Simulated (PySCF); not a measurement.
Choosing a molecule for a target property.

Species are written as SMILES; each is one conformer at its optimised geometry, gas phase, non-relativistic unless stated. Electronic properties by PySCF.

Dipoles, sizes and rotational constants follow the conformer. The torsions of the flexible species, by atom-mapped SMILES:
- `[CH2:1]=[CH:2][CH2:3][CH3:4]`: C1–C2–C3–C4 118°
- `[Cl:1][SiH2:2][C:3]1=[C:4]([Cl:5])[CH2:6][CH2:7]1`: Cl1–Si2–C3–C4 180°
- `[CH3:1][CH2:2][PH:3][CH2:4][CH3:5]`: C1–C2–P3–C4 169°, C2–P3–C4–C5 -168°

The conformers of `CP1(=S)CC=CC1` aren't listed.

**Question.** Wanted: static isotropic polarisability between 70 au and 100 au (CAM-B3LYP/def2-SVPD) and HOMO–LUMO gap below 9.2 eV (CAM-B3LYP/def2-SVPD), at GFN2-xTB geometries. Which candidate meets both?
A. `Cl[SiH2]C1CCC=1Cl`
B. `Cn1cnnc1[SiH3]`
C. `C=CCC`
D. `CP1(=S)CC=CC1`

**Answer.** A. Computed values:
```csv
species,static isotropic polarisability,HOMO–LUMO gap
C=CCC,50.8 au,10.18 eV
Cn1cnnc1[SiH3],79.5 au,9.39 eV
Cl[SiH2]C1CCC=1Cl,97.7 au,8.99 eV
CP1(=S)CC=CC1,101.0 au,8.51 eV
```

**Question.** Wanted: lowest singlet excitation above 6.2 eV (TDDFT CAM-B3LYP/def2-SVPD) and smallest rotational constant above 3 GHz (GFN2-xTB), at GFN2-xTB geometries. Which candidate meets both?
A. `C=CCC`
B. `Cl[SiH2]C1=C(Cl)CC1`
C. `Cn1cnnc1[SiH3]`
D. `CCPCC`

**Answer.** A. Computed values:
```csv
species,lowest singlet excitation,smallest rotational constant
Cn1cnnc1[SiH3],5.57 eV,1.318 GHz
Cl[SiH2]C1=C(Cl)CC1,6.14 eV,0.611 GHz
CCPCC,6.31 eV,1.566 GHz
C=CCC,7.36 eV,4.156 GHz
```

Time and hardware: 5 timed runs behind this (TDDFT CAM-B3LYP/def2-SVPD; inputs of 12 to 16 atoms) took 13 s to 2.3 min of wall time each (median 38 s), on one thread of Arm Neoverse V1 or Intel Xeon at 2.5 GHz (where recorded). Some hosts were shared with other jobs, which can slow a run.
